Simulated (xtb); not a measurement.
xtb input:

```bash
xtb mol.xyz --gfn 2 --sp --chrg -1 --uhf 0
```
mol.xyz:
```
3

Bi    -0.12178988    -0.08764525     0.18832819
F     -0.32495132     1.62226459    -0.87482024
F      1.44812468    -0.81398062    -0.86198414
```

Which total energy does the run end on?

-11.98223 Eh (GFN2-xTB).

This state (charge -1, singlet) is run at the relaxed geometry of the species with charge 0 and multiplicity 2.
